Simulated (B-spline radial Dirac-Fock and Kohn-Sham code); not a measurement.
**Core and valence levels of Bk⁺**

System: the Bk⁺ ion, [Rn] 5f8 6d1 7s1 (not the ground configuration); nuclear rms radius 5.8153 fm (A = 247).

Calculated with an atomic code on a B-spline grid, using relaxed Dirac-Fock hole states (ΔSCF) with Breit and QED corrections and a finite nucleus. Correlation energy is missing from these numbers. Energies are counted from the vacuum level. Subshells whose hole state is unreliable or did not converge are left out.

All terms are in eV, carry their sign (relaxation lowers the binding energy) and add up to the binding energy; ⟨r⟩ is the mean radius of the orbital in the initial state.

| subshell | −ε (Koopmans) | relaxation | Gaunt | retardation | QED | binding energy | ⟨r⟩ (bohr) |
| --- | --- | --- | --- | --- | --- | --- | --- |
| K (1s) | 132566.0 | -111.75 | -640.73 | 62.35 | -309.87 | 131566.0 | 0.013 |
| L1 (2s) | 25477.9 | -67.75 | -80.19 | 6.37 | -53.11 | 25283.2 | 0.052 |
| L2 (2p1/2) | 24589.2 | -73.98 | -134.55 | 12.24 | -5.59 | 24387.3 | 0.042 |
| L3 (2p3/2) | 19587.7 | -66.77 | -82.72 | 20.32 | -7.26 | 19451.3 | 0.053 |
| M1 (3s) | 6638.1 | -39.65 | -16.26 | 1.33 | -12.47 | 6571.1 | 0.136 |
| M2 (3p1/2) | 6232.9 | -41.40 | -27.10 | 1.98 | -1.70 | 6164.7 | 0.127 |
| M3 (3p3/2) | 5053.5 | -37.40 | -16.14 | 4.18 | -1.99 | 5002.2 | 0.147 |
| M4 (3d3/2) | 4423.7 | -41.34 | -12.06 | 1.21 | 0.83 | 4372.3 | 0.126 |
| M5 (3d5/2) | 4193.6 | -40.07 | -8.50 | 1.32 | 0.27 | 4146.6 | 0.132 |
| N1 (4s) | 1799.0 | -19.95 | -3.85 | 0.32 | -3.37 | 1772.2 | 0.293 |
| N2 (4p1/2) | 1612.0 | -20.17 | -6.51 | 0.45 | -0.38 | 1585.4 | 0.291 |
| N3 (4p3/2) | 1292.6 | -18.06 | -3.48 | 1.03 | -0.48 | 1271.6 | 0.328 |
| N4 (4d3/2) | 996.7 | -18.46 | -2.06 | 0.17 | 0.25 | 976.6 | 0.322 |
| N5 (4d5/2) | 938.8 | -17.86 | -1.19 | 0.21 | 0.11 | 920.0 | 0.333 |
| N6 (4f5/2) | 548.6 | -18.96 | -0.01 | -0.11 | 0.24 | 529.8 | 0.318 |
| N7 (4f7/2) | 533.0 | -18.62 | 0.39 | -0.10 | 0.18 | 514.9 | 0.324 |
| O1 (5s) | 432.9 | -9.20 | -0.88 | 0.06 | -0.86 | 422.0 | 0.606 |
| O2 (5p1/2) | 355.1 | -8.85 | -1.45 | 0.09 | -0.07 | 344.8 | 0.627 |
| O3 (5p3/2) | 275.3 | -7.63 | -0.68 | 0.23 | -0.09 | 267.2 | 0.703 |
| O4 (5d3/2) | 158.4 | -6.75 | -0.25 | 0.01 | 0.07 | 151.5 | 0.776 |
| O5 (5d5/2) | 146.2 | -6.39 | -0.08 | 0.02 | 0.04 | 139.8 | 0.803 |
| O6,7 (5f) | 21.18 | -3.78 | 0.14 | -0.03 | 0.04 | 17.56 | 1.177 |
| P2 (6p1/2) | 50.20 | -2.15 | -0.23 | 0.01 | -0.01 | 47.83 | 1.479 |
| P3 (6p3/2) | 36.20 | -1.53 | -0.08 | 0.03 | -0.01 | 34.61 | 1.726 |
| P4,5 (6d) | 11.02 | -0.38 | 0.00 | 0.00 | 0.01 | 10.65 | 2.863 |
| Q1 (7s) | 11.97 | -0.14 | -0.01 | 0.00 | -0.02 | 11.80 | 3.675 |

For the deepest level, K (1s), the Breit terms make up -0.440 % of the binding energy, QED -0.236 % and orbital relaxation -0.085 %.

Spin-orbit splittings: 2p 4936.0 eV, 3p 1162.5 eV, 3d 225.7 eV, 4p 313.8 eV, 4d 56.60 eV, 4f 14.89 eV, 5p 77.67 eV, 5d 11.74 eV.
